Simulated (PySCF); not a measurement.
The PySCF input:
```python
from pyscf import gto, scf, dft

mol = gto.Mole()
mol.atom = '''
    C    -1.350904    0.343212    0.019626
    C    -0.443252    1.360341    0.008997
    C     0.906341    1.011455   -0.010622
    C     1.272136   -0.323200   -0.018481
    C     0.313700   -1.321420   -0.007103
    C    -1.038761   -0.983819    0.012533
    H    -0.741357    2.398024    0.015300
    H     1.658224    1.787840   -0.019562
    H     2.319680   -0.589340   -0.033700
    H     0.603863   -2.362548   -0.013302
    H    -1.795977   -1.753387    0.021562
'''
mol.basis = '3-21g'
mol.charge = 0
mol.spin = 1
mol.verbose = 4
mol.symmetry = True
mol.build()

mf = dft.UKS(mol)
mf.xc = 'blyp'
mf.kernel()
mf.analyze()
```

What total energy does BLYP/3-21G run with PySCF give?

-230.1763 Eh

Estimate the nuclear repulsion energy that BLYP/3-21G returns for this input.

195.9340 Eh

Give the dipole moment at the level BLYP/3-21G.

0.87 D

Give the <S^2> at the level BLYP/3-21G.

0.755

Estimate the number of basis functions that BLYP/3-21G returns for this input.

64

What is the computed HOMO energy (BLYP/3-21G)?

-5.06 eV

These values belong to the state on which the SCF converged, which isn't shown to be the lowest.
